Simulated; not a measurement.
The radium ion Ra2+, 86 electrons, occupied as [Rn]. All-electron calculation, Dirac Kohn-Sham, BP86, spin-unpolarised, spherical densities, finite nucleus; Fermi nuclear charge, rms radius 5.7211 fm. Program: a radial shooting solver on a logarithmic mesh with Libxc functionals.

Radial electron density D(r) = 4 pi r^2 rho(r):

r (bohr)  D(r) (e/bohr)
0.001402          28.44
0.001619          34.16
0.001885          41.17
0.002194          49.24
0.002534          57.85
0.00295           67.89
0.003406          78.13
0.003966          89.42
0.004617          100.7
0.005332          110.9
0.006207          120.4
0.007226          127.7
0.008345          132.1
0.009715          133.4
0.01122           131.7
0.01306           127.4
0.01521           122.1
0.01756           118.3
0.02044           117.8
0.02361           122.6
0.02749           133.2
0.032             147.6
0.03695           160.5
0.04302           168.1
0.05008           165.7
0.05784           155.3
0.06733           141.8
0.07776           135.0
0.09053           139.6
0.1054            152.7
0.1217            161.5
0.1417            154.9
0.165             131.7
0.1905            107.5
0.2218            96.28
0.2561            102.4
0.2982            112.7
0.3471            109.2
0.4009            89.83
0.4667            63.54
0.539             45.37
0.6275            36.73
0.7305            33.20
0.8436            28.82
0.9821            22.03
1.143             15.43
1.32              11.13
1.537             8.528
1.775             6.817
2.067             5.028
2.406             3.217
2.779             1.782
3.235            0.7784
3.766            0.2674
4.349           0.07579
5.063           0.01515
5.847          0.002456
6.807         0.0002478

D(r) has 4 maxima, at r = 0.00956, 0.0448, 0.125, 0.313 bohr, and minima at 0.0193, 0.0797, 0.224 bohr, inside which lie 2.06, 11.00, 30.11 electrons.

Run time: the run behind this needed 0.19 s of wall time on one thread (processor not recorded).
